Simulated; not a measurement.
Ideal-gas functions of `[OH][GeH]([F])[F]` at 800 K and 1 bar, from a frequency run at PBE0-D4/def2-TZVP.

Molar mass 128.62 g/mol, point group Cs (symmetry number 1), electronic degeneracy 1, moments of inertia 86.692, 90.021, 142.028 u Å². Harmonic wavenumbers (cm⁻¹, unscaled): 156, 238, 269, 272, 700, 707, 726, 738, 772, 929, 2272, 3885.

Use S(trans) = R[1.5 ln M + 2.5 ln T − 1.1517]; rotational temperatures θ = 24.2544 K / I; S(rot) = R[ln(√π/σ · √(T³/θAθBθC)) + 1.5]; for each mode x = 1.438777 ν̃/T, S = R[x/(eˣ − 1) − ln(1 − e⁻ˣ)] and H = RT x/(eˣ − 1); 1 cm⁻¹ = 0.0119627 kJ/mol; R = 8.31446 J/(mol·K).

Task: By hand: the entropy, in J/(mol·K).

Result: Translation 189.9. Rotation: θ = 0.2798, 0.2694, 0.1708 K, giving 118.7. Vibration, mode by mode: 18.91, 15.43, 14.43, 14.34, 6.93, 6.86, 6.66, 6.55, 6.22, 4.95, 0.72, 0.06, in all 102.1. Electronic 0.0. Sum 410.7 J/(mol·K).

Task: By hand: H − E and G − E in kJ/mol, counted from the electronic energy.

Result: Zero-point energy ½ × 11664 × 0.0119627 = 69.8; thermal vibration 40.6; translation, rotation and pV give 4 RT = 26.6. H − E = 137.0 kJ/mol, and G − E = 137.0 − 800 × 410.7/1000 = -191.6 kJ/mol.

Vibration gives 25 % of the entropy. The sum counts one conformer and one mirror image; others add a mixing term.

Wall-clock times of runs on this molecule (6 atoms): PBE0-D4/def2-TZVP relaxation, 33 s; PBE0-D4/def2-TZVP vibrational analysis, 73 s. They ran on 2 threads of AMD EPYC 7R13. The hosts were shared, so the times are rough. The program was a development build.
